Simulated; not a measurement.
Np20+, configuration [Xe] 4f14 5d5 (the NIST ground configuration).

Calculated with a radial shooting solver on a logarithmic mesh with Libxc functionals: Dirac Kohn-Sham, BLYP, spin-unpolarised, spherical densities, finite nucleus; open shells fill j = l - 1/2 first; Fermi nuclear charge, rms radius 5.7436 fm.

Energy parts (hartree):
total: -28725.1790
kinetic: 35362.3963
electron-nucleus: -73123.1422
Hartree: 9508.3908
exchange-correlation: -472.8239

Orbitals (lengths in bohr, moments of r in powers of bohr):
orbital  occ.  eigenvalue (hartree)  <1/r>
1s1/2       2             -4379.837  124.8
2s1/2       2             -834.4472  31.65
2p1/2       2             -806.4210  31.64
2p3/2       4             -657.9526  23.08
3s1/2       2             -223.1652  11.51
3p1/2       2             -210.2217  11.43
3p3/2       4             -175.8857  9.164
3d3/2       4             -155.1430  9.068
3d5/2       6             -148.2110  8.616
4s1/2       2             -68.68215  4.949
4p1/2       2             -62.78742  4.844
4p3/2       4             -53.72818  4.066
4d3/2       4             -44.27348  3.891
4d5/2       6             -42.60389  3.733
4f5/2       6             -30.17862  3.480
4f7/2       8             -29.73450  3.421
5s1/2       2             -26.58588  2.279
5p1/2       2             -24.18971  2.184
5p3/2       4             -21.76553  1.915
5d3/2       4             -18.08411  1.753
5d5/2       1             -17.67018  1.702
6s1/2       0             -13.84589  1.229
6p1/2       0             -12.82819  1.174
6p3/2       0             -11.94979  1.066

The highest occupied level is 5d5/2 at -480.83 eV. The density falls to 0.001 e/bohr^3 at r = 1.77 bohr. For comparison, the ionisation energy in NIST's Atomic Spectra Database is 495 eV (theoretical). In exact Kohn-Sham theory the highest level is minus the ionisation energy; the functional's error, spin-orbit coupling or QED terms that a run lacks, the filling of open shells and the uncertainty of a tabulated value can all part the two. The electron density at the nucleus is 6.756e+06 e/bohr^3.

Beside tabulated values, note that spin-unpolarised runs miss the spin-polarisation part of the exchange energy of open shells.

Timing: the calculation behind this needed 0.19 s (wall time) on one thread (processor not recorded).
